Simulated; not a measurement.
Start from `CCCBN` and change one atom or group to get `CCCCCl`.

PBE0-D4/def2-TZVP geometries, multiplicity 1. Each molecule was computed in one conformer, which needn't be the lowest.

```
                               property  `CCCBN`
HOMO–LUMO gap (ωB97M-V/def2-TZVPP) / eV    12.68
    LUMO energy (B3LYP/def2-TZVPP) / eV     0.35
    HOMO–LUMO gap (PBE/def2-TZVPP) / eV     6.31
      HOMO energy (PBE/def2-TZVPP) / eV    -6.68
     HOMO energy (PBE0/def2-TZVPP) / eV    -8.05
    HOMO energy (B3LYP/def2-TZVPP) / eV    -7.88
```

(1) What does the change do to each property? (Estimate.)

Results:

(1) The program gave:
```csv
property,`CCCCCl`,shift
HOMO–LUMO gap (ωB97M-V/def2-TZVPP) / eV,13.13,0.45
LUMO energy (B3LYP/def2-TZVPP) / eV,0.66,0.31
HOMO–LUMO gap (PBE/def2-TZVPP) / eV,6.70,0.39
HOMO energy (PBE/def2-TZVPP) / eV,-6.81,-0.13
HOMO energy (PBE0/def2-TZVPP) / eV,-8.22,-0.17
HOMO energy (B3LYP/def2-TZVPP) / eV,-7.97,-0.09
```

With PBE0 the HOMO falls by 0.17 eV and the LUMO rises by 0.38 eV, so the gap widens by about 0.55 eV. PBE moves the HOMO by -0.13 eV and ωB97M-V by -0.18 eV.

B3LYP here is the variant with VWN-RPA as its local correlation; programs differ in this.

Positive LUMOs are unbound, so they and the gaps depend on the basis.

Wall-clock times of runs on species here (14 to 15 atoms): PBE0-D4/def2-TZVPP single point (2 runs), 1.9 to 2.5 s each; B97M-V/def2-TZVPP single point, 4.7 s; PBE0-D4/def2-TZVP relaxation (2 runs), 12 to 37 s each; PBE0-D4/def2-TZVP vibrational analysis, 2 min. They ran on 4 threads of Arm Neoverse V2 or Intel Xeon 6975P-C. The hosts were shared with other jobs. The program was a development build.
